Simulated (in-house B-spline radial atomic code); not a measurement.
The outermost shell (largest non-relativistic mean radius) with and without relativity; Dirac values are averaged over j. Computed with an all-electron radial atomic-structure program (B-spline basis): non-relativistic Hartree-Fock and Dirac-Hartree-Fock, averages of the configuration (point nuclei without relativity, finite nuclei with it).

For ions that NIST doesn't list, the configuration is carried over from the isoelectronic series.

| ion | configuration | outermost shell | radius non-relativistic (bohr) | radius Dirac (bohr) | radius change (%) | level non-relativistic (eV) | level Dirac (eV) | spin-orbit splitting (eV) |
| --- | --- | --- | --- | --- | --- | --- | --- | --- |
| S2+ | [Ne] 3s2 3p2 | 3p | 1.7773 | 1.7765 | -0.04224 | -33.740 | -33.732 | 0.1121 |
| Se2+ | [Ar] 3d10 4s2 4p2 | 4p | 2.0139 | 2.0054 | -0.42343 | -30.512 | -30.56 | 0.49565 |
| Pd2+ | [Kr] 4d8 | 4d | 1.3496 | 1.361 | 0.84339 | -34.684 | -34.151 | 0.56297 |
| Ag2+ | [Kr] 4d9 | ? | ? | ? | ? | ? | ? | ? |
| Cd2+ | [Kr] 4d10 | ? | ? | ? | ? | ? | ? | ? |
| Yb2+ | [Xe] 4f14 | ? | ? | ? | ? | ? | ? | ? |
| Pt2+ | [Xe] 4f14 5d8 | 5d | 1.5166 | 1.5413 | 1.63 | -32.926 | -31.756 | 1.5575 |
| Es2+ | [Rn] 5f11 | 6p | 1.7511 | 1.6098 | -8.0697 | -41.071 | -46.686 | 15.402 |
| Rg2+ | [Rn] 5f14 6d7 7s2 | 7s | 2.9192 | 2.2974 | -21.3 | -22.612 | -30.601 | - |
| Cn2+ | [Rn] 5f14 6d9 7s1 | 7s | 2.9597 | 2.2547 | -23.82 | -22.023 | -31.347 | - |

(1) Fill in the row of Ag2+.

(2) Fill in the row of Cd2+.

(3) Fill in the row of Yb2+.

Results:

(1) outermost shell: 4d; radius non-relativistic (bohr): 1.287; radius Dirac (bohr): 1.2974; radius change (%): 0.81033; level non-relativistic (eV): -36.680; level Dirac (eV): -36.11; spin-orbit splitting (eV): 0.6753.

(2) outermost shell: 4d; radius non-relativistic (bohr): 1.2309; radius Dirac (bohr): 1.2405; radius change (%): 0.78125; level non-relativistic (eV): -38.677; level Dirac (eV): -38.068; spin-orbit splitting (eV): 0.80101.

(3) outermost shell: 5p; radius non-relativistic (bohr): 1.516; radius Dirac (bohr): 1.4554; radius change (%): -3.9927; level non-relativistic (eV): -46.148; level Dirac (eV): -48.524; spin-orbit splitting (eV): 6.4707.

Time and hardware: 20 timed runs behind this took 0.03 to 2.3 s of wall time each (median 0.58 s), on one thread (processor not recorded).
